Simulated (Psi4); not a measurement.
C₂H₁₀Ga₂O₂, singlet, at a GFN2-xTB geometry (such geometries of metal compounds can be far from the true shape); TPSS/def2-SVPD (Psi4).

Psi4 was given this input:
```
memory 2 GB

molecule mol {
0 1
  Ga    1.462777   -0.256891   -0.022862
  Ga   -1.467729    0.286402   -0.204175
  O     0.217631    1.252481    0.035270
  C     0.459174    2.637071    0.279719
  H     1.349725    2.746752    0.905953
  H     0.617188    3.166568   -0.664006
  H    -0.402555    3.071953    0.795050
  H     2.114698   -0.480519    1.359958
  H     2.228218   -0.292676   -1.362608
  O    -0.230896   -1.229889   -0.154595
  C    -0.492776   -2.631886   -0.123250
  H    -1.470697   -2.809697    0.334265
  H    -0.491921   -3.040316   -1.137712
  H     0.280252   -3.134184    0.466102
  H    -2.316579    0.341410    1.085653
  H    -2.030244    0.496666   -1.625967
}

set basis def2-svpd
set reference rks

energy('tpss')
print_variables()
```

Output, abridged:

```
   => Loading Basis Set <=

    Name: DEF2-SVPD
    Role: ORBITAL
    Keyword: BASIS

         ---------------------------------------------------------
                                   SCF
               by Justin Turney, Rob Parrish, Andy Simmonett
                          and Daniel G. A. Smith
                              RKS Reference
         ---------------------------------------------------------

  ==> Geometry <==

    Molecular point group: c1
    Full point group: C1

    Geometry (in Angstrom), charge = 0, multiplicity = 1:

       Center              X                  Y                   Z               Mass
    ------------   -----------------  -----------------  -----------------  -----------------
         GA           1.468071179413    -0.269269003138     0.053254935077    68.925573500000
         GA          -1.462434820587     0.274023996862    -0.128058064923    68.925573500000
         O            0.222925179413     1.240102996862     0.111386935077    15.994914619570
         C            0.464468179413     2.624692996862     0.355835935077    12.000000000000
         H            1.355019179413     2.734373996862     0.982069935077     1.007825032230
         H            0.622482179413     3.154189996862    -0.587889064923     1.007825032230
         H           -0.397260820587     3.059574996862     0.871166935077     1.007825032230
         H            2.119992179413    -0.492897003138     1.436074935077     1.007825032230
         H            2.233512179413    -0.305054003138    -1.286491064923     1.007825032230
         O           -0.225601820587    -1.242267003138    -0.078478064923    15.994914619570
         C           -0.487481820587    -2.644264003138    -0.047133064923    12.000000000000
         H           -1.465402820587    -2.822075003138     0.410381935077     1.007825032230
         H           -0.486626820587    -3.052694003138    -1.061595064923     1.007825032230
         H            0.285546179413    -3.146562003138     0.542218935077     1.007825032230
         H           -2.311284820587     0.329031996862     1.161769935077     1.007825032230
         H           -2.024949820587     0.484287996862    -1.549850064923     1.007825032230

  Running in c1 symmetry.

  Rotational constants: A =      0.05769  B =      0.04930  C =      0.02760 [cm^-1]
  Rotational constants: A =   1729.45370  B =   1477.99421  C =    827.45260 [MHz]
  Nuclear repulsion =  810.539731900740207

  Charge       = 0
  Multiplicity = 1
  Electrons    = 100
  Nalpha       = 50
  Nbeta        = 50

  ==> Algorithm <==

  SCF Algorithm Type is DF.
  DIIS enabled.
  MOM disabled.
  Fractional occupation disabled.
  Guess Type is SAD.
  Energy threshold   = 1.00e-06
  Density threshold  = 1.00e-06
  Integral threshold = 1.00e-12

  ==> Primary Basis <==

  Basis Set: DEF2-SVPD
    Blend: DEF2-SVPD
    Number of shells: 102
    Number of basis functions: 242
    Number of Cartesian functions: 258
    Spherical Harmonics?: true
    Max angular momentum: 2

  ==> DFT Potential <==

   => LibXC <=

    Version 7.1.2
    S. Lehtola, C. Steigemann, M. J. T. Oliveira, and M. A. L. Marques,  SoftwareX 7, 1–5 (2018) (10.1016/j.softx.2017.11.002)

   => Composite Functional: TPSS <=

    TPSS Meta-GGA XC Functional

    J. Tao, et al., Phys. Rev. Lett., 91, 146401, 2003

    Deriv               =              1
    GGA                 =           TRUE
    Meta                =           TRUE

    Exchange Hybrid     =          FALSE
    MP2 Hybrid          =          FALSE

   => Exchange Functionals <=

    1.0000   XC_MGGA_X_TPSS

   => Correlation Functionals <=

    1.0000   XC_MGGA_C_TPSS

   => LibXC Density Thresholds  <==

    XC_MGGA_C_TPSS:  1.00E-15
    XC_MGGA_X_TPSS:  1.00E-15

   => Molecular Quadrature <=

    Radial Scheme          =       TREUTLER
    Pruning Scheme         =           NONE
    Nuclear Scheme         =       TREUTLER

    Blocking Scheme        =         OCTREE
    BS radius alpha        =              1
    Pruning alpha          =              1
    Radial Points          =             75
    Spherical Points       =            302
    Total Points           =         342372
    Total Blocks           =           2520
    Max Points             =            256
    Max Functions          =            234
    Weights Tolerance      =       1.00E-15

   => Loading Basis Set <=

    Name: (DEF2-SVPD AUX)
    Role: JKFIT
    Keyword: DF_BASIS_SCF

  ==> Integral Setup <==

  SCF_SUBTYPE=INCORE selected. In-core MEM_DF algorithm will be used.
  Using in-core AOs.

  ==> MemDFJK: Density-Fitted J/K Matrices <==

    J tasked:                   Yes
    K tasked:                    No
    wK tasked:                   No
    Algorithm:                 Core
    Schwarz Cutoff:           1E-12
    Mask sparsity (%):       3.9683
    Fitting Condition:        1E-10

   => Auxiliary Basis Set <=

  Basis Set: (DEF2-SVPD AUX)
    Blend: DEF2-UNIVERSAL-JKFIT
    Number of shells: 280
    Number of basis functions: 1016
    Number of Cartesian functions: 1306
    Spherical Harmonics?: true
    Max angular momentum: 5

  Minimum eigenvalue in the overlap matrix is 3.0299464620E-05.
  Reciprocal condition number of the overlap matrix is 2.9162025938E-06.
    Using symmetric orthogonalization.

  ==> Pre-Iterations <==

  SCF Guess: Superposition of Atomic Densities via on-the-fly atomic UHF (no occupation information).

   -------------------------
    Irrep   Nso     Nmo
   -------------------------
     A        242     242
   -------------------------
    Total     242     242
   -------------------------

  ==> Iterations <==

                           Total Energy        Delta E     RMS |[F,P]|

   @DF-RKS iter SAD: -4075.31823857441350   -4.07532e+03   0.00000e+00
   @DF-RKS iter   1: -4077.69213923083180   -2.37390e+00   1.61472e-02 ADIIS/DIIS
   @DF-RKS iter   2: -3957.67548274900946    1.20017e+02   4.78407e-02 ADIIS/DIIS
   @DF-RKS iter   3: -4081.36200258369445   -1.23687e+02   4.65037e-03 ADIIS/DIIS
   @DF-RKS iter   4: -4081.63679302832861   -2.74790e-01   2.71602e-03 ADIIS/DIIS
   @DF-RKS iter   5: -4081.81576876308918   -1.78976e-01   6.81874e-04 ADIIS/DIIS
   @DF-RKS iter   6: -4081.82508979945442   -9.32104e-03   3.17858e-04 ADIIS/DIIS
   @DF-RKS iter   7: -4081.82705705543322   -1.96726e-03   9.56491e-05 DIIS
   @DF-RKS iter   8: -4081.82728378761612   -2.26732e-04   1.30132e-05 DIIS
   @DF-RKS iter   9: -4081.82728946420275   -5.67659e-06   1.15656e-06 DIIS
   @DF-RKS iter  10: -4081.82728950254887   -3.83461e-08   1.70585e-07 DIIS
  Energy and wave function converged.

  ==> Post-Iterations <==

   Electrons on quadrature grid:
      Ntotal   =   99.9999088755 ; deviation = -9.112e-05

    Orbital Energies [Eh]
    ---------------------

    Doubly Occupied:

[...]
    Virtual:

[...]
    Final Occupation by Irrep:
              A
    DOCC [    50 ]
    NA   [    50 ]
    NB   [    50 ]

  @DF-RKS Final Energy: -4081.82728950254887

   => Energetics <=

    Nuclear Repulsion Energy =            810.5397319007402075
    One-Electron Energy =               -7299.9315970861798633
    Two-Electron Energy =                2589.4705127164670557
    DFT Exchange-Correlation Energy =    -181.9059370335758103
    Empirical Dispersion Energy =           0.0000000000000000
    VV10 Nonlocal Energy =                  0.0000000000000000
    Total Energy =                      -4081.8272895025488651

Computation Completed

Properties will be evaluated at   0.000000,   0.000000,   0.000000 [a0]

Properties computed using the SCF density matrix

 Multipole Moments:

 ------------------------------------------------------------------------------------
     Multipole            Electronic (a.u.)      Nuclear  (a.u.)        Total (a.u.)
 ------------------------------------------------------------------------------------

 L = 1.  Multiply by 2.5417464519 to convert [e a0] to [Debye]
 Dipole X            :          0.0930214           -0.1015559           -0.0085345
 Dipole Y            :          0.0774551           -0.0853331           -0.0078780
 Dipole Z            :         -1.2244455            1.3501120            0.1256666
 Magnitude           :                                                    0.1262022

 ------------------------------------------------------------------------------------

  Variable Map:
  ----------------------------------------------------------------------------
[...]
  Array Variable Map:
  ----------------------------------------------------------------------------
[...]
[...]
```
